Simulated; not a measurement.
Cu(AsH3)(SMe) (CH6AsCuS). Total charge 0; singlet. Geometry PBE0-D4/def2-SVP.

```xyz
10

Cu    0.099   -0.512    0.575
As   -2.055   -0.852    1.285
H    -2.893    0.305    1.780
H    -2.311   -1.778    2.452
H    -3.090   -1.440    0.352
S     2.150   -0.261   -0.014
C     2.025    0.941   -1.385
H     1.435    0.556   -2.230
H     3.044    1.138   -1.751
H     1.595    1.902   -1.063
```

B3LYP takes the VWN-RPA correlation.

Task: Estimate the orbital energies around the gap (eV) with PBE-D4/def2-SVP, PBE-D4/def2-TZVP, B3LYP-D4/def2-TZVP, PBE0-D4/def2-SVP, CAM-B3LYP-D4/def2-TZVP.

Result: 
```tsv
orbital	PBE-D4/def2-SVP	PBE-D4/def2-TZVP	B3LYP-D4/def2-TZVP	PBE0-D4/def2-SVP	CAM-B3LYP-D4/def2-TZVP
HOMO−5	-6.15	-6.50	-7.90	-7.87	-9.68
HOMO−4	-5.84	-6.19	-7.79	-7.71	-9.67
HOMO−3	-5.52	-6.04	-7.79	-7.71	-9.62
HOMO−2	-5.51	-6.04	-7.54	-7.50	-9.23
HOMO−1	-4.89	-5.17	-5.98	-5.88	-7.42
HOMO	-3.94	-4.25	-5.06	-4.97	-6.50
LUMO	-1.38	-1.62	-1.05	-0.62	0.14
LUMO+1	-1.25	-1.46	-0.92	-0.52	0.21
LUMO+2	-1.12	-1.39	-0.91	-0.36	0.33
LUMO+3	0.85	0.34	0.95	1.76	2.12
LUMO+4	1.18	0.62	1.31	2.25	2.57
LUMO+5	1.70	1.41	1.94	2.58	3.05
```

Time and hardware: 5 timed runs behind this (inputs of 10 atoms) took 1.2 to 4.1 s of wall time each (median 2.2 s), on 4 threads of Arm Neoverse V1. Among them: PBE-D4/def2-SVP single point, 1.2 s; CAM-B3LYP-D4/def2-TZVP single point, 4.1 s. Each time covers all that its run computed. The hosts were shared, so the times are rough. The program was a development build.
